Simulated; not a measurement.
Reactions of `[OH][Al]([OH])[F]`.

Gas-phase electronic energies from the program, PBE0-D4/def2-TZVP geometries. CCSD(T)/CBS adds triple-zeta CCSD(T) − MP2 to the extrapolated MP2 energy (def2 sets, frozen cores). This one scheme is used for every species. Functionals use def2-TZVPP. Elements past krypton have def2 core potentials. For Br, Hf, Se, Te outer-core shells are correlated without core-valence functions, which leaves a few kJ/mol of doubt a bond. Scalar relativity is left out up to krypton. Each species was taken in one conformer, which may not be the lowest.

| reaction | MP2/CBS(def2) (eV) | B2PLYP (eV) | B97M-V (eV) |
| --- | --- | --- | --- |
| `[OH][Al]([OH])[F]` + H₂Se → `[OH][Al]([F])[SeH]` + H₂O | 0.11 | 0.24 | 0.23 |
| `[OH][Al]([OH])[F]` + `[F][Hf]([F])([SH])[SH]` → `[OH][Al]([F])[SH]` + `[OH][Hf]([F])([F])[SH]` | -0.20 | -0.21 | -0.22 |
| `[OH][Al]([OH])[F]` + `B[SiH2]OC` → `C[O][Al]([OH])[OH]` + `B[SiH2]F` | 0.13 | 0.09 | 0.11 |
| `[OH][Al]([OH])[F]` + `CC(C)(C)C[SiH3]` → `[OH][Al]([F])[SiH3]` + `CC(C)(C)CO` | 2.20 | 1.97 | 1.91 |
| `[OH][Al]([OH])[F]` + `COB(C)Br` → `[OH][Al]([F])[Br]` + `COB(C)O` | -0.59 | -0.66 | -0.72 |
| `[OH][Al]([OH])[F]` + H₂Te → `[OH][Al]([F])[TeH]` + H₂O | 0.10 | 0.27 | 0.30 |

(1) Give the CCSD(T)/CBS values in the same order. (An estimate is asked.)

Largest T1 diagnostic: 0.016, for `[F][Hf]([F])([SH])[SH]`.

Answers

(1) The program gave: 0.13, -0.22, 0.11, 2.01, -0.65, 0.15 eV.

Wall times of runs on species here (3 to 20 atoms): PBE0-D4/def2-TZVPP single point (18 runs), 0.2 to 5.5 s each on 2 to 4 threads, plus one NVIDIA H100 GPU for 2 of the runs; PBE0-D4/def2-TZVP vibrational analysis (16 runs), 0.8 s to 5.1 min each on 2 to 4 threads. They ran on various AMD EPYC, Arm Neoverse and Intel Xeon processors (where recorded). Some hosts and some GPUs were shared, and the program was a development build.
